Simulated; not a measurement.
Rf8+, configuration [Rn] 5f10. All-electron calculation, scalar-relativistic Kohn-Sham, PBE, spin-unpolarised, spherical densities, point nucleus. Program: a radial shooting solver on a logarithmic mesh with Libxc functionals.

Radial electron density D(r) = 4 pi r^2 rho(r):

| r (bohr) | D(r) (e/bohr) |
|---|---|
| 0.001511 | 68.39 |
| 0.001745 | 78.38 |
| 0.002015 | 89.12 |
| 0.002327 | 100.4 |
| 0.002688 | 112.0 |
| 0.003104 | 123.4 |
| 0.003585 | 134.2 |
| 0.00414 | 143.6 |
| 0.004743 | 150.8 |
| 0.005477 | 155.9 |
| 0.006326 | 157.9 |
| 0.007306 | 156.7 |
| 0.008437 | 152.6 |
| 0.009744 | 146.5 |
| 0.01125 | 140.1 |
| 0.013 | 135.6 |
| 0.01501 | 135.6 |
| 0.01733 | 141.8 |
| 0.02002 | 155.0 |
| 0.02293 | 172.4 |
| 0.02649 | 192.0 |
| 0.03059 | 207.3 |
| 0.03533 | 212.8 |
| 0.0408 | 206.1 |
| 0.04712 | 190.4 |
| 0.05441 | 174.4 |
| 0.06284 | 168.2 |
| 0.07258 | 177.1 |
| 0.08382 | 195.5 |
| 0.09603 | 208.5 |
| 0.1109 | 204.1 |
| 0.1281 | 179.7 |
| 0.1479 | 150.7 |
| 0.1708 | 137.0 |
| 0.1973 | 144.5 |
| 0.2278 | 157.5 |
| 0.2631 | 153.6 |
| 0.3039 | 126.3 |
| 0.3509 | 90.67 |
| 0.4053 | 66.39 |
| 0.4643 | 59.15 |
| 0.5363 | 59.04 |
| 0.6193 | 55.71 |
| 0.7153 | 46.58 |
| 0.826 | 35.78 |
| 0.954 | 26.86 |
| 1.102 | 19.96 |
| 1.272 | 13.92 |
| 1.469 | 8.479 |
| 1.697 | 4.265 |
| 1.944 | 1.805 |
| 2.245 | 0.5626 |
| 2.593 | 0.1290 |
| 2.995 | 0.02066 |
| 3.459 | 0.002189 |
| 3.994 | 0.0001450 |

D(r) has 5 maxima, at r = 0.00643, 0.0350, 0.101, 0.239, 0.528 bohr, and minima at 0.0140, 0.0623, 0.174, 0.487 bohr, inside which lie 1.79, 10.68, 30.30, 63.80 electrons.

The calculation behind this took 0.2 s of wall time on one thread (processor not recorded).
